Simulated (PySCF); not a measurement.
Dipole moment and polarisability of `C=C=C=C[CH2][GeH3]`

Compound: C₅H₈Ge.
Structure used (GFN2-xTB), in Å, numbered top down from 1:
```
atom  x, y, z in Å
C1     3.4833    0.5443   -0.6357
C2     2.3136    0.2515   -0.1281
C3     1.1951   -0.0230    0.3773
C4     0.0272   -0.3382    0.8882
C5    -1.0869   -0.9517    0.1152
Ge6   -2.5761    0.3407   -0.1260
H7     4.2607    0.9943   -0.0389
H8     3.7143    0.3448   -1.6700
H9    -0.1718   -0.1320    1.9347
H10   -0.7391   -1.2848   -0.8635
H11   -1.4776   -1.8197    0.6531
H12   -2.1431    1.5212   -0.9319
H13   -3.0589    0.8514    1.1950
H14   -3.7415   -0.2992   -0.8164
```

Level: PBE0/def2-SVPD (PySCF), static field, nuclei fixed, core orbitals frozen in the response. The polarisability tensor in these axes (au):

```
x   172.29  14.31 -20.66
y    14.31  73.03  -4.62
z   -20.66  -4.62  78.37
```

Question: Diagonalise the tensor; give its mean and Δα, where Δα² is half the sum of the squared differences of the eigenvalues.

Answer: Principal values 70.27, 74.68 and 178.75 au; mean 107.90 au = 15.99 Å³ = 17.79 × 10⁻⁴⁰ C²·m²/J; Δα = 106.35 au (99 % of the mean).

Question: What is the dipole moment, and where does it point?

Answer: (-0.40, -0.54, 0.03) D, 0.67 D in size, pointing from the negative to the positive side. Measured along this direction, the outermost atoms are H7 at the negative end and H14 and H11 at the positive end.

Question: In a dilute gas of rigid molecules at 273 K, how does the orientational term μ²/3kT compare with the electronic polarisability?

Answer: In Gaussian units μ²/3kT = 3.97 Å³ against 15.99 Å³, a ratio of 0.25; the Debye molar polarisation (4π/3)N_A(α + μ²/3kT) is 50.3 cm³/mol, leaving out the vibrational part.

Question: Refractivity n − 1 of an ideal gas of it at 350 K and 1 atm, from the electronic α?

Answer: N = p/kT = 2.0968 × 10¹⁹ cm⁻³, so n − 1 = 2π × N × 15.99 × 10⁻²⁴ cm³ = 2107 × 10⁻⁶ at long wavelengths, for an ideal gas.

Question: Molar refractivity from α?

Answer: Lorentz–Lorenz: R = (4π/3)N_A α = 2.5225 cm³/(mol·Å³) × 15.99 Å³ = 40.3 cm³/mol, in the limit of long wavelengths.

Geometry: GFN2-xTB, one conformer, isolated molecule. The calculation is non-relativistic, for germanium too.

The TDDFT PBE0/def2-SVPD run behind this (14 atoms in its input) took 39 s of wall time on one thread of Arm Neoverse V2, with a peak memory of 0.86 GiB. The host was shared, so the time is rough.
